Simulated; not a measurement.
Correlation energies of C$_{2}$H$_{5}$ClGa, SMILES `[CH2][Ga]([CH3])[Cl]` radical by basis set

```xyz
9

C     0.415    0.514    1.863
Ga    0.342   -0.365    0.151
C    -0.675    0.050   -1.461
Cl    1.624   -2.107    0.027
H    -0.160    1.403    2.105
H     1.046    0.150    2.669
H    -1.250   -0.827   -1.769
H    -1.355    0.889   -1.311
H     0.013    0.293   -2.274
```

The species carries charge 0 and has multiplicity 2. Correlated methods include outer-core shells of Ga, which these sets cover unevenly. Scalar relativity is left out up to krypton. All single points use the PBE0-D4/def2-TZVP geometry. Frozen core, unrestricted reference.

```tsv
basis	HF (Eh)	MP2 corr.	CCSD corr.	(T)	CCSD(T) total
def2-SVP	-2460.97412	-0.60026	-0.63659	-0.01801	-2461.62872
def2-TZVPP	-2461.46856	-0.73326	-0.77368	-0.03116	-2462.27340
def2-QZVPP	-2461.52491	-1.02126	–	–	–
```

Wall times of runs on this molecule (9 atoms): PBE0-D4/def2-SVP single point, 1.1 s; CCSD(T)/def2-TZVPP single point, 2.9 min. They ran on 4 threads of Intel Xeon 6975P-C. The hosts were shared, so the times are rough. The program was a development build.
